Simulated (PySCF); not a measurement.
Al(F)(Et)(OH) (C2H6AlFO), SMILES [F][Al]([OH])[CH2]C. Heavy atoms are numbered as in [Al:1]([F:2])([CH2:3][CH3:4])[OH:10]. Hydrogens are named by the atom that carries them.

The structure is a stationary point at B3LYP-D3(BJ)/def2-SVP. The values are those of a single conformer.

Calculation: PBE/def2-TZVP (PySCF).

Atomic charges (e), one atom of each kind:

| atom | IAO | meta-Löwdin |
|---|---|---|
| Al1 | 1.30 | 1.15 |
| F2 | -0.55 | -0.52 |
| C3 (CH2) | -0.64 | -0.50 |
| C4 (CH3) | -0.41 | -0.33 |
| H on C3 | 0.16 | 0.13 |
| H on C4 | 0.14 | 0.12 |
| O10 (OH) | -0.80 | -0.75 |
| H on O10 | 0.37 | 0.35 |
